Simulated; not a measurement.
Values are calculated unless marked as measured or tabulated.
Spin polarisation of the 4d8 shell in the palladium ion Pd2+. Start: [Kr] 4d(up 4, down 4); electrons of 4d are moved from spin down to spin up, other shells keep equal spins. Level of theory: non-relativistic Kohn-Sham, PBE, spin-polarised, spherical densities, point nucleus (a radial shooting solver on a logarithmic mesh with Libxc functionals). Estimate the energy gained and the exchange splitting at a moment of 2 Bohr magnetons.

Answer. At moment 2 the spin-polarisation energy is -0.731 eV and the 4d exchange splitting 1.464 eV, that is 0.732 eV per Bohr magneton; E = -I m^2/4 would give I = 0.731 eV.

Two timed runs behind this took 0.14 s of wall time each, on one thread (processor not recorded).
